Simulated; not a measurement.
Reactions of `OB[SiH]1C[SiH2]1`.

Program: an electronic-structure code. Geometries: PBE0-D4/def2-TZVP. ΔE: electronic, gas phase. CCSD(T)/CBS adds triple-zeta CCSD(T) − MP2 to the extrapolated MP2 energy (def2 sets, frozen cores). This one scheme is used for every species, atoms too. Functionals use def2-TZVPP. B3LYP here is the variant with VWN-RPA as its local correlation; programs differ in this. No spin–orbit coupling; open shells (•) take unrestricted orbitals. Spin–orbit coupling would lower the free atoms: a little for B, C, O, Si. Each species was taken in one conformer, which may not be the lowest. Close contacts that the SMILES don't draw, and that count in the energies: H···Si 1.63 Å in `O[SiH]1C[SiH2]1`.

| reaction | CCSD(T)/CBS(def2) (kJ/mol) |
| --- | --- |
| `OB[SiH]1C[SiH2]1` + NH₃ → `N[SiH]1C[SiH2]1` + `BO` | -44 |
| `OB[SiH]1C[SiH2]1` + `C=[C](O)[AlH2]` → `C=[C]([AlH2])BO` + `O[SiH]1C[SiH2]1` | -147 |
| `OB[SiH]1C[SiH2]1` + `OBF` → `OBOBF` + `C1[SiH2][SiH2]1` | ? |
| `OB[SiH]1C[SiH2]1` + `OBF` → `C1[SiH2][SiH2]1` + `OBB(O)F` | 23 |
| `OB[SiH]1C[SiH2]1` → B• + C• + 7 H• + O• + 2 Si• | ? |
| `OB[SiH]1C[SiH2]1` + `FC[SiH3]` → `OBC(F)[SiH3]` + `C1[SiH2][SiH2]1` | -17 |
| `OB[SiH]1C[SiH2]1` → `OB1[SiH2]C1[SiH3]` | 1 |
| `OB[SiH]1C[SiH2]1` + `OC(F)[SiH3]` → `O[SiH]1C[SiH2]1` + `OBC(F)[SiH3]` | -130 |
| `OB[SiH]1C[SiH2]1` + `CBNC` → `CNBO` + `CB[SiH]1C[SiH2]1` | ? |
| `OB[SiH]1C[SiH2]1` + `NCCO` → `OBCCO` + `N[SiH]1C[SiH2]1` | -119 |

Task: Fill in the missing values. (Estimate.)

Result: the program gave: `OB[SiH]1C[SiH2]1` + `OBF` → `OBOBF` + `C1[SiH2][SiH2]1`: -116.7 kJ/mol; `OB[SiH]1C[SiH2]1` → B• + C• + 7 H• + O• + 2 Si•: +4199.4 kJ/mol; `OB[SiH]1C[SiH2]1` + `CBNC` → `CNBO` + `CB[SiH]1C[SiH2]1`: -13.9 kJ/mol.

Largest T1 diagnostic: 0.015, for `OB[SiH]1C[SiH2]1`.

Wall-clock times of runs on species here (4 to 14 atoms): PBE0-D4/def2-TZVPP single point (20 runs), 0.46 to 7.5 s each on 2 to 4 threads; PBE0-D4/def2-TZVP relaxation (20 runs), 2.4 to 79 s each on 2 to 4 threads; CCSD(T)/def2-TZVPP single point (20 runs), 1.6 s to 14 min each on 2 to 4 threads, plus one NVIDIA H100 GPU for one of the runs; PBE0-D4/def2-TZVP vibrational analysis (16 runs), 7.5 s to 4.9 min each on 2 to 4 threads. They ran on various AMD EPYC, Arm Neoverse and Intel Xeon processors (where recorded). Some hosts and some GPUs were shared, and the program was a development build.
